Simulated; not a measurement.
Reactions of BGeH5O, SMILES `B[O][GeH3]`.

Gas-phase electronic energies from the program, PBE0-D4/def2-TZVP geometries. CBS: MP2 limit from def2 TZ/QZ plus the TZ coupled-cluster correction, frozen cores. This one scheme is used for every species. Open shells (•) are unrestricted, without spin–orbit coupling. For Ge outer-core shells are correlated without core-valence functions, which leaves a few kJ/mol of doubt a bond. Scalar relativity is left out up to krypton. One conformer a species, not always the lowest.

Question: Order these by ΔE at CCSD(T)/CBS, lowest first. (Estimate.)
A. `B[O][GeH3]` + `[NH2][GeH3]` → `B[NH][GeH3]` + `[OH][GeH3]`
B. `B[O][GeH3]` + `FC[SiH3]` → `BC(F)[SiH3]` + `[OH][GeH3]`
C. `B[O][GeH3]` → `[GeH3]`• + `B[O]`•
D. `B[O][GeH3]` + `C#CS` → `BSC#C` + `[OH][GeH3]`
E. `B[O][GeH3]` → `[BH2]`• + `[O][GeH3]`•
F. `B[O][GeH3]` → `BO` + `[GeH2]`
G. `B[O][GeH3]` + H–F → `[F][GeH3]` + `BO`
H. `B[O][GeH3]` + `N[SiH2][SiH3]` → `[SiH3][SiH2][NH][GeH3]` + `BO`

Answer: G (-0.27 eV), A (-0.02 eV), H (+0.11 eV), D (+0.87 eV), B (+1.33 eV), F (+1.98 eV), C (+4.03 eV), E (+6.85 eV).

Largest T1 diagnostic: 0.040, for `B[O]`•, so its coupled-cluster energy is less sure.

Wall-clock times of runs on species here (2 to 13 atoms): PBE0-D4/def2-TZVP relaxation (18 runs), 0.76 to 55 s each; PBE0-D4/def2-TZVP vibrational analysis (17 runs), 1.2 s to 2.2 min each. They ran on 2 to 4 threads of various AMD EPYC, Arm Neoverse and Intel Xeon processors (where recorded). Some hosts were shared, so the times are rough. The program was a development build.
